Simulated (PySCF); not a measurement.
**A series of derivatives of [SiH3]C[SiH2]C[SiH3]**

Parent skeleton `[SiH3:1][CH2:2][SiH2:3][CH2:4][SiH3:5]`; one hydrogen on atom 1 is replaced by X. Hydrogens on one atom are averaged.

[PySCF: coordinates at the GFN2-xTB level; shieldings: GIAO PBE0/pcSseg-1; no solvent model; averaged over atoms made equivalent by symmetry, fast rotation or ring inversion; non-relativistic; one computed conformer]

Referencing at the same level of theory: ²⁹Si (349.16 ppm), ¹³C (186.93 ppm), ¹H (31.72 ppm) against TMS.

Parent (X = H): Si1 -75.4, C2 -11.4, Si3 -38.7, C4 -11.4, Si5 -75.4, H(Si1) 3.97, H(C2) -0.15, H(Si3) 4.36, H(C4) -0.15 ppm. Effects are Δδ = δ(X) − δ(H), positive for deshielding.

Q: Order these by the shift of H(C4), most shielded first.
A. X = isopropenyl
B. X = ethynyl
C. X = N=CH2

A: B (-0.11 ppm), A (+0.02 ppm), C (+0.31 ppm).

Time and hardware: 7 timed runs behind this (PBE0/pcSseg-1 NMR shielding; inputs of 17 to 26 atoms) needed 38 to 68 s of wall time each (median 50 s), on one thread of Arm Neoverse N1 or Arm Neoverse V1. The hosts were shared with other jobs.
